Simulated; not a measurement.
Molecule: C$_{3}$H$_{3}$ (charge -1, triplet). SMILES: [CH]1[CH][CH-]1

Atoms: C1, C2, C3, H4, H5, H6. Bonds: C1-C2, C1-C3, C1-H4, C2-C3, C2-H5, C3-H6.

Optimised bond lengths (Å) and angles (degrees) at several levels: SVWN5/def2-TZVP with the program; PBE/def2-TZVP with the program; B3LYP-D3(BJ)/def2-TZVP with the program; wB97X-V/def2-TZVP with the program; MP2/def2-TZVP with the program.

| coordinate | SVWN5/def2-TZVP | PBE/def2-TZVP | B3LYP-D3(BJ)/def2-TZVP | wB97X-V/def2-TZVP | MP2/def2-TZVP |
|---|---|---|---|---|---|
| C1-C2 | 1.441 | 1.457 | 1.451 | 1.451 | 1.454 |
| C1-H4 | 1.105 | 1.105 | 1.095 | 1.096 | 1.093 |
| C2-C3 | 1.446 | 1.461 | 1.455 | 1.455 | 1.460 |
| C2-H5 | 1.109 | 1.108 | 1.098 | 1.099 | 1.095 |
| C2-C1-C3 | 60.2 | 60.2 | 60.2 | 60.2 | 60.3 |
| C2-C1-H4 | 132.1 | 131.2 | 131.3 | 131.4 | 130.8 |
| C1-C2-C3 | 59.9 | 59.9 | 59.9 | 59.9 | 59.9 |
| C1-C2-H5 | 127.8 | 127.1 | 127.2 | 127.2 | 126.9 |
| C3-C2-H5 | 130.6 | 130.0 | 129.9 | 129.8 | 129.8 |
